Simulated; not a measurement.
Here is a job for the program.
Input:
```yaml
crystal:
  periodic: [false, false, false]
  atoms:
    - {symbol: Ge, position_ang: [0.00154695, 0.00039246, 0.05229261]}
    - {symbol: H, position_ang: [-0.07155721, -1.39870919, -0.82484686]}
    - {symbol: H, position_ang: [0.02205481, 1.38615059, -0.84851654]}
basis:
  gaussian:
    orbitals: 6-31G*
hamiltonian:
  xc: hf
total_charge: 1
magnetization: {spin_polarized: true, initial_magnetization: 1}
```

Task: Give the number of basis functions at the level HF/6-31G* run with an electronic-structure code.

Result: 39

Task: Give the total energy at the level HF/6-31G*.

Result: -2075.8865 Eh
